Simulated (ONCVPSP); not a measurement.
# Pseudopotential generation for Cr: ONCV, LDA (Perdew-Wang 92), non-relativistic.

Input for ONCVPSP 4.0.1:

```
# ATOM AND REFERENCE CONFIGURATION
# atsym  z   nc   nv     iexc    psfile
  Cr 24.00    5    2  -001012      upf
#
#   n    l    f
    1    0    2.00
    2    0    2.00
    2    1    6.00
    3    0    2.00
    3    1    6.00
    3    2    5.00
    4    1    1.00
#
# PSEUDOPOTENTIAL AND OPTIMIZATION
# lmax
    3
#
#   l,   rc,      ep,       ncon, nbas, qcut
    0    3.00    0.02    5    8    1.90
    1    3.35    0.00    5    8    2.30
    2    1.20    0.00    4    8   15.50
    3    3.50    0.02    4    7    3.70
#
# LOCAL POTENTIAL
# lloc, lpopt,  rc(5),   dvloc0
    4    5    1.00    1.00
#
# VANDERBILT-KLEINMAN-BYLANDER PROJECTORs
# l, nproj, debl
    0    3    1.60
    1    2    1.80
    2    2    2.90
    3    1    1.50
#
# MODEL CORE CHARGE
# icmod, fcfact, rcfact
    2    0.30    0.75
#
# LOG DERIVATIVE ANALYSIS
# epsh1, epsh2, depsh
   -2.00    5.00    0.02
#
# OUTPUT GRID
# rlmax, drl
    6.00    0.01
#
# TEST CONFIGURATIONS
# ncnf
    4
# nvcnf
#   n    l    f
    3
    3    2    5.00
    4    1    0.00
    4    0    1.00
#
    2
    3    2    5.00
    4    1    0.00
#
    2
    3    2    4.00
    4    1    0.00
#
    2
    3    2    6.00
    4    1    0.00
#
```

Command:

```bash
oncvpspnr.x < Cr.dat > Cr.out
```

Resulting log (shortened: citation, most of the input echo, consistency checks and plot data are left out):

```
[... start of the log left out ...]
      PS_ref= -9.94565527D+00  PS_tst= -1.00597136D+01  dif= -1.14D-01
      PSP excitation error= -3.52D-05

Test configuration 2

   n   l     f        eae           eps        diff
   1   0  2.0000 -214.14143322
   2   0  2.0000  -24.36440447
   2   1  6.0000  -20.77813287
   3   0  2.0000   -2.90821321
   3   1  6.0000   -1.91448332
   3   2  5.0000   -0.37549636   -0.37422081    1.28D-03

    Total energies and differences
      AE_ref= -1.04190641D+03  AE_tst= -1.04176298D+03  dif=  1.43D-01
      PS_ref= -9.94565527D+00  PS_tst= -9.80204320D+00  dif=  1.44D-01
      PSP excitation error= -1.84D-04

Test configuration 3

   n   l     f        eae           eps        diff
   1   0  2.0000 -214.67036503
   2   0  2.0000  -24.90892898
   2   1  6.0000  -21.32096469
   3   0  2.0000   -3.43070770
   3   1  6.0000   -2.43102043
   3   2  4.0000   -0.85578995   -0.86424843   -8.46D-03

    Total energies and differences
      AE_ref= -1.04190641D+03  AE_tst= -1.04115870D+03  dif=  7.48D-01
      PS_ref= -9.94565527D+00  PS_tst= -9.19573272D+00  dif=  7.50D-01
      PSP excitation error= -2.21D-03

Test configuration 4

sratom123: lschfb convergence ERROR n,l,iter=   3   2   4
```

oncvpspnr.x prints “scalar-relativistic version” in its banner although the run is non-relativistic.

The run stopped because the all-electron bound-state solver failed for one shell.

The run took about 5.7 s on one core of a shared server CPU.
